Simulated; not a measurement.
Program: an electronic-structure code. Geometries: PBE0-D4/def2-TZVP. ΔE: electronic, gas phase. CBS: MP2 limit from def2 TZ/QZ plus the TZ coupled-cluster correction, frozen cores. This one scheme is used for every species. For Br outer-core shells are correlated without core-valence functions, which leaves a few kJ/mol of doubt a bond. Scalar relativity is left out up to krypton. One conformer a species, not always the lowest.

`[AlH2][NH][SiH2]Br` + `BC` → `BC[SiH2][NH][AlH2]` + HBr  (formal exchange of groups at the Si–Br bond)

```csv
species,CCSD(T)/CBS(def2) energy (Eh)
`[AlH2][NH][SiH2]Br`,-3162.22405
`BC`,-65.83255
`BC[SiH2][NH][AlH2]`,-654.10282
HBr,-2573.91920
```

(1) Work out ΔE.

Largest T1 diagnostic among the species: 0.012.

Answers

(1) ΔE = (-654.10282) + (-2573.91920) − (-3162.22405) − (-65.83255) = 0.03458 Eh = +90.8 kJ/mol.

From PBE to PBE0 (25 % exact exchange), in def2-TZVPP and without D4, ΔE moves by +3.6 kJ/mol. In def2-TZVPP, CCSD(T) changes the Hartree–Fock value by −21.9 kJ/mol (the triples alone add −2.5 kJ/mol) and MP2 changes it by −17.2 kJ/mol.

Wall times of runs on species here (2 to 14 atoms): PBE0-D4/def2-TZVPP single point (4 runs), 0.5 to 4.2 s each; CCSD(T)/def2-TZVPP single point (4 runs), 0.89 s to 13 min each. They ran on 2 to 4 threads of AMD EPYC 7R13 or Arm Neoverse V1 (where recorded). Some hosts were shared, so the times are rough. The program was a development build.
